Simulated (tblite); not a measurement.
A geometry optimisation, step by step.

C₆H₉FN (doublet state).
Atom-mapped SMILES: `[CH3:1][C@@H:2]1[CH2:3][CH:4]=[C:5]([F:6])[C@@H:7]1[NH:8]` (hydrogens: H9, H10, H11 on C1; H12 on C2; H13, H14 on C3; H15 on C4; H16 on C7; H17 on N8)
Bond orders are those of one Lewis drawing.

Computed with GFN2-xTB (tblite), gas phase: L-BFGS steps from a force-field or distance-geometry start until the largest atomic force falls under 0.01 eV/Å. 7 of its 71 geometries are shown.

Step 0: E = -679.3497 eV, largest atomic force 2.140 eV/Å
```
atom  x, y, z in Å  |  force x, y, z in eV/Å
C1     -1.477    0.640   -0.418   -1.158  -0.070   0.802
C2     -0.352   -0.308   -0.781   -0.490  -0.534   0.667
C3     -0.307   -1.448    0.266   -0.618   0.203  -0.115
C4      0.193   -0.665    1.441    0.050  -0.651   1.185
C5      0.945    0.327    1.013    0.646   0.480   0.752
F6      1.597    1.272    1.736   -0.370  -0.685  -0.433
C7      1.001    0.313   -0.502    0.366   1.811  -1.080
N8      1.191    1.609   -1.080    0.832  -1.092   0.463
H9     -1.514    0.856    0.689    0.208  -0.114  -1.186
H10    -2.439    0.121   -0.634    0.524   0.667  -0.142
H11    -1.373    1.589   -0.946   -0.182  -0.306  -0.001
H12    -0.499   -0.686   -1.782    0.212   0.062  -0.420
H13    -1.317   -1.860    0.433    0.587  -0.147  -0.055
H14     0.431   -2.215   -0.038   -0.525   0.126   0.210
H15    -0.047   -0.925    2.479    0.265   0.198  -0.596
H16     1.751   -0.430   -0.800    0.548   0.074  -0.025
H17     2.211    1.823   -1.086   -0.895  -0.022  -0.026
```

Step 12: E = -679.6780 eV, largest atomic force 0.340 eV/Å
```
atom  x, y, z in Å  |  force x, y, z in eV/Å
C1     -1.525    0.653   -0.486    0.001  -0.160   0.041
C2     -0.380   -0.323   -0.749    0.253  -0.060  -0.022
C3     -0.349   -1.452    0.309   -0.102   0.193   0.000
C4      0.250   -0.725    1.482    0.305   0.057   0.007
C5      0.995    0.282    1.057    0.024  -0.050  -0.127
F6      1.717    1.143    1.778   -0.030  -0.092  -0.046
C7      0.984    0.364   -0.486    0.106   0.092  -0.003
N8      1.144    1.589   -1.106   -0.068   0.075   0.047
H9     -1.554    0.901    0.568    0.067   0.165   0.129
H10    -2.482    0.213   -0.730   -0.156  -0.200  -0.186
H11    -1.407    1.563   -1.062    0.168  -0.006  -0.057
H12    -0.413   -0.681   -1.779   -0.090  -0.078   0.041
H13    -1.331   -1.865    0.538    0.016   0.032  -0.088
H14     0.314   -2.271   -0.021   -0.216   0.227   0.131
H15     0.097   -0.973    2.515   -0.045  -0.146   0.038
H16     1.823   -0.317   -0.768   -0.103  -0.073  -0.001
H17     2.111    1.910   -1.071   -0.128   0.023   0.095
```

Step 23: E = -679.7928 eV, largest atomic force 0.272 eV/Å
```
atom  x, y, z in Å  |  force x, y, z in eV/Å
C1     -1.526    0.640   -0.623   -0.105   0.056   0.027
C2     -0.368   -0.342   -0.703    0.044   0.070  -0.081
C3     -0.416   -1.404    0.401    0.019  -0.029   0.021
C4      0.364   -0.785    1.524    0.053  -0.050  -0.038
C5      1.110    0.209    1.073   -0.037   0.000  -0.018
F6      1.972    0.964    1.765   -0.018  -0.043  -0.040
C7      0.959    0.399   -0.440    0.125   0.152  -0.081
N8      1.016    1.642   -1.045   -0.025   0.135  -0.057
H9     -1.637    1.018    0.389    0.019   0.034   0.052
H10    -2.456    0.172   -0.926   -0.074  -0.091   0.006
H11    -1.323    1.475   -1.288    0.018   0.032   0.024
H12    -0.375   -0.784   -1.696    0.093  -0.101  -0.142
H13    -1.438   -1.662    0.672   -0.027   0.006   0.108
H14     0.087   -2.317    0.069   -0.038  -0.056   0.047
H15     0.332   -1.163    2.532   -0.038   0.116   0.010
H16     1.810   -0.205   -0.828    0.045  -0.078  -0.060
H17     1.883    2.154   -0.885   -0.054  -0.151   0.220
```

Step 35: E = -679.8580 eV, largest atomic force 0.068 eV/Å
```
atom  x, y, z in Å  |  force x, y, z in eV/Å
C1     -1.526    0.605   -0.717   -0.014   0.015  -0.016
C2     -0.353   -0.370   -0.719   -0.047   0.028  -0.004
C3     -0.458   -1.370    0.453   -0.018   0.015  -0.044
C4      0.444   -0.807    1.508   -0.017  -0.025   0.018
C5      1.206    0.153    1.015   -0.015   0.000  -0.003
F6      2.131    0.869    1.671    0.027  -0.017   0.008
C7      0.967    0.408   -0.458   -0.009  -0.020  -0.064
N8      0.997    1.703   -0.958    0.038   0.024  -0.002
H9     -1.654    1.038    0.273    0.001  -0.019  -0.002
H10    -2.446    0.105   -1.009    0.001  -0.016   0.030
H11    -1.319    1.412   -1.414   -0.013   0.000  -0.024
H12    -0.321   -0.881   -1.685    0.024   0.033   0.051
H13    -1.485   -1.455    0.811    0.025   0.011  -0.011
H14    -0.131   -2.373    0.165    0.036   0.034   0.003
H15     0.440   -1.155    2.523   -0.005  -0.010   0.062
H16     1.792   -0.131   -0.979    0.036  -0.053  -0.010
H17     1.710    2.261   -0.491   -0.050   0.000   0.008
```

Step 47: E = -679.8629 eV, largest atomic force 0.032 eV/Å
```
atom  x, y, z in Å  |  force x, y, z in eV/Å
C1     -1.531    0.607   -0.722   -0.005   0.013  -0.001
C2     -0.353   -0.362   -0.722    0.007   0.002   0.016
C3     -0.458   -1.357    0.451    0.015  -0.010   0.025
C4      0.440   -0.797    1.512    0.006   0.004   0.002
C5      1.218    0.146    1.011   -0.004   0.000  -0.004
F6      2.162    0.845    1.661   -0.019  -0.010  -0.001
C7      0.980    0.400   -0.463   -0.002   0.008   0.015
N8      1.027    1.692   -0.968   -0.010  -0.012  -0.028
H9     -1.653    1.050    0.264    0.015   0.006   0.006
H10    -2.447    0.087   -0.991   -0.006  -0.006   0.011
H11    -1.350    1.405   -1.436    0.022  -0.001  -0.020
H12    -0.317   -0.875   -1.684   -0.016   0.005  -0.001
H13    -1.486   -1.448    0.804   -0.004  -0.008  -0.007
H14    -0.118   -2.356    0.166    0.002  -0.024  -0.006
H15     0.429   -1.143    2.531   -0.005   0.009  -0.018
H16     1.787   -0.161   -0.990   -0.003   0.009  -0.003
H17     1.663    2.280   -0.434    0.009   0.015   0.017
```

Step 58: E = -679.8642 eV, largest atomic force 0.037 eV/Å
```
atom  x, y, z in Å  |  force x, y, z in eV/Å
C1     -1.527    0.613   -0.702    0.011   0.006  -0.006
C2     -0.355   -0.363   -0.726    0.002   0.003   0.008
C3     -0.450   -1.368    0.440    0.001  -0.004  -0.005
C4      0.424   -0.789    1.512   -0.009  -0.018  -0.009
C5      1.202    0.155    1.011    0.011   0.002   0.012
F6      2.130    0.866    1.670   -0.005   0.009  -0.004
C7      0.984    0.394   -0.468   -0.001   0.004   0.013
N8      1.053    1.677   -0.992   -0.030  -0.001  -0.022
H9     -1.624    1.063    0.284    0.013   0.002  -0.018
H10    -2.453    0.097   -0.947    0.012   0.009   0.010
H11    -1.353    1.402   -1.427   -0.007   0.011   0.005
H12    -0.333   -0.863   -1.695    0.002  -0.002   0.019
H13    -1.480   -1.489    0.779    0.014   0.003  -0.006
H14    -0.079   -2.355    0.149   -0.002  -0.002   0.012
H15     0.399   -1.121    2.534   -0.002  -0.001  -0.024
H16     1.785   -0.182   -0.986    0.001  -0.011   0.006
H17     1.667    2.275   -0.444   -0.010  -0.009   0.009
```

Step 70: E = -679.8652 eV, largest atomic force 0.007 eV/Å
```
atom  x, y, z in Å  |  force x, y, z in eV/Å
C1     -1.516    0.621   -0.699    0.003  -0.006   0.000
C2     -0.354   -0.367   -0.728    0.007   0.002   0.000
C3     -0.447   -1.373    0.435   -0.001   0.003  -0.004
C4      0.422   -0.791    1.509    0.004   0.003  -0.003
C5      1.198    0.156    1.011   -0.003   0.001  -0.004
F6      2.116    0.876    1.673    0.001   0.001   0.005
C7      0.987    0.387   -0.470    0.003  -0.001  -0.005
N8      1.056    1.666   -1.004    0.000  -0.002  -0.001
H9     -1.586    1.090    0.280   -0.002  -0.003   0.000
H10    -2.451    0.111   -0.915   -0.003   0.001   0.003
H11    -1.349    1.396   -1.441   -0.001  -0.002   0.003
H12    -0.337   -0.866   -1.698    0.000   0.004   0.004
H13    -1.477   -1.498    0.772   -0.006   0.000   0.001
H14    -0.072   -2.359    0.147   -0.006  -0.002  -0.002
H15     0.394   -1.125    2.531    0.000  -0.002   0.004
H16     1.785   -0.195   -0.985    0.003  -0.001   0.001
H17     1.624    2.284   -0.429    0.000   0.005  -0.002
```

Q: Summarise the path.

A: The energy falls by 11.89 kcal/mol from step 0 to step 70; nine tenths of that is first reached at step 26. It falls at every step. The largest force goes from 2.140 to 0.007 eV/Å. Among the bonds C2–C7 changes most (a near tie, within 0.001 Å, with another), from 1.515 to 1.560 Å; the atoms move by 0.442 Å rms after alignment.

The cost below is that of the whole relaxation. The run took 1.4 s on an Intel Xeon at 2.50 GHz with one thread, no GPU, on a shared host.
